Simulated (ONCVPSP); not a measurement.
# LDA (Perdew-Wang 92) ONCV dataset for indium (In), scalar-relativistic all-electron reference.

ONCVPSP 4.0.1 input, shortened (lines: element, Z, core and valence counts, functional; n l f; lmax; l rc ep ncon nbas qcut; lloc lpopt rc5 dvloc0; l nproj debl; icmod fcfact rcfact), LDA (Perdew-Wang 92), scalar-relativistic:

```
  In 49.00    9    2  -001012      upf
    1    0    2.00
    2    0    2.00
    2    1    6.00
    3    0    2.00
    3    1    6.00
    3    2   10.00
    4    0    2.00
    4    1    6.00
    4    2   10.00
    5    0    2.00
    5    1    1.00
    2
    0    1.85    0.00    4    8    2.90
    1    3.10    0.00    4    7    2.90
    2    3.05    0.20    4    8    3.00
    4    3    1.80    0.00
    0    2    1.20
    1    2    0.90
    2    1    3.80
    3    3.50    1.75
```

All-electron outer shells of the reference configuration (LDA (PZ), scalar-relativistic, ld1.x):

```tsv
shell	level (eV)	outermost node (bohr)	outermost maximum (bohr)
4p	-78.05	0.42	0.82
4d	-18.71	0.40	0.94
5s	-8.49	1.02	2.13
5p	-2.70	1.14	2.85
```

Problem. Estimate the cutoffs (Ha) at which the residual kinetic energy of the hardest occupied pseudo-wave falls to 1 and 0.1 mHa per electron.

Solution. 8.1 Ha and 21 Ha. The cutoffs count occupied waves only; projector 2 of the s channel, the hardest unoccupied one, needs 55 Ha at the loose tolerance.

Problem. What does a ghost test show?

Solution. No bound ghost flagged; GHOST(+) flagged for s at 53.3 eV.

Problem. Which valence shell sets the plane-wave cutoff?

Solution. 5s: 8 Ha for 1 mHa per electron, against 2 Ha for 5p.

Problem. Tests: 5s2 5p0; 5s1 5p0; 5s2 5p0.5; 5s1 5p2. Which has the largest error in its energy relative to the reference configuration, and how large is it?

Solution. 5s1 5p0, with -495 meV (all-electron minus pseudo) on +25.24 eV.

Time and hardware: the ONCVPSP run behind this took 5.4 s of wall time on one thread (processor not recorded).
